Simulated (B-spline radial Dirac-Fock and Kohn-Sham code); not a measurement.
X-ray scattering factor of Bk⁸⁹⁺

System: the Bk⁸⁹⁺ ion, configuration [He] 2s2 2p4.

Method: Dirac-Fock densities. Computed with a radial atomic solver. f₀ is the Fourier transform of the spherical electron density, S the Waller-Hartree incoherent function, and s = sin θ/λ.

```
s (Å⁻¹)     f₀      S
      0  8.000  0.000
   0.04  8.000  0.000
   0.05  8.000  0.000
   0.07  7.999  0.001
   0.08  7.999  0.001
    0.1  7.999  0.002
   0.12  7.998  0.002
   0.14  7.997  0.003
   0.18  7.996  0.006
   0.21  7.994  0.008
   0.26  7.991  0.012
   0.32  7.986  0.018
   0.38  7.981  0.025
   0.47  7.971  0.038
   0.57  7.957  0.056
   0.69  7.937  0.081
   0.84  7.907  0.120
   1.02  7.864  0.176
   1.24  7.800  0.258
   1.51  7.706  0.377
   1.83  7.573  0.544
   2.23  7.378  0.787
   2.71  7.107  1.119
```

f₀ starts at the number of electrons, 8. The sum of ⟨r²⟩ over the electrons is 0.01801 bohr².
